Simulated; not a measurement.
`[CH3][GeH]([NH2])[F]` + H₂S → `[CH3][GeH]([F])[SH]` + NH₃  (ligand exchange at a Ge–N bond)

Gas-phase electronic energies from the program, PBE0-D4/def2-TZVP geometries. CCSD(T)/CBS adds triple-zeta CCSD(T) − MP2 to the extrapolated MP2 energy (def2 sets, frozen cores). This one scheme is used for every species. DFT in def2-TZVPP. B3LYP here is the variant with VWN-RPA as its local correlation; programs differ in this. For Ge outer-core shells are correlated without core-valence functions, which leaves a few kJ/mol of doubt a bond. Scalar relativity is left out up to krypton. One conformer a species, not always the lowest.

```
             level  ΔE (kJ/mol)  difference from CCSD(T)/CBS
       LDA (SPW92)        -32.5                         -1.2
         revPBE-D4        -39.0                         -7.7
           PBE0-D4        -37.7                         -6.4
          B3LYP-D4        -33.7                         -2.4
        r2SCANh-D4        -35.9                         -4.6
        r2SCAN0-D4        -35.4                         -4.1
          BHLYP-D4        -32.1                         -0.8
           ωB97M-V        -31.6                         -0.3
            B2PLYP        -30.6                          0.7
          PBE-QIDH        -33.4                         -2.1
               PBE        -38.1                         -6.8
              PBE0        -36.5                         -5.2
             B3LYP        -31.6                         -0.3
SCS-MP2/def2-TZVPP        -27.8                          3.5
    MP2/def2-QZVPP        -32.5                         -1.2
    CCSD/CBS(def2)        -29.6                          1.7
       CCSD(T)/CBS        -31.3                            0
```

Largest T1 diagnostic among the species: 0.011.

Leaving LDA and LC-ωPBE aside and taking each functional with its dispersion term where it has one, the values, not all of them listed here, spread over 11.7 kJ/mol, from PBE-D4 to CAM-B3LYP-D4. LDA lies +5.6 kJ/mol from PBE without D4. In def2-TZVPP, CCSD(T) changes the Hartree–Fock value by −3.3 kJ/mol (the triples alone add −1.7 kJ/mol) and MP2 changes it by −5.7 kJ/mol. At CCSD(T), def2-SVP lies +10.1 kJ/mol from the extrapolated value and def2-TZVPP +2.8 kJ/mol.

CCSD(T)/CBS has its own doubt, a few kJ/mol and more with outer-core shells, so smaller differences from it don't rank the levels.

Wall-clock times of runs on species here (3 to 10 atoms): revPBE-D4/def2-TZVPP single point (4 runs), 0.15 to 1.8 s each on 2 to 4 threads; CAM-B3LYP-D4/def2-TZVPP single point (4 runs), 0.25 to 3.1 s each on 2 to 4 threads; CCSD(T)/def2-SVP single point (4 runs), 0.15 to 6.5 s each on 2 to 4 threads; B97M-V/def2-TZVPP single point (4 runs), 0.55 to 7.5 s each on 2 to 4 threads; CCSD(T)/def2-QZVPP single point (2 runs), 8 to 10 s each on 2 threads; PBE0-D4/def2-TZVP vibrational analysis (4 runs), 2.9 s to 1.8 min each on 2 to 4 threads. They ran on various AMD EPYC, Arm Neoverse and Intel Xeon processors (where recorded). Some hosts were shared, and the program was a development build.
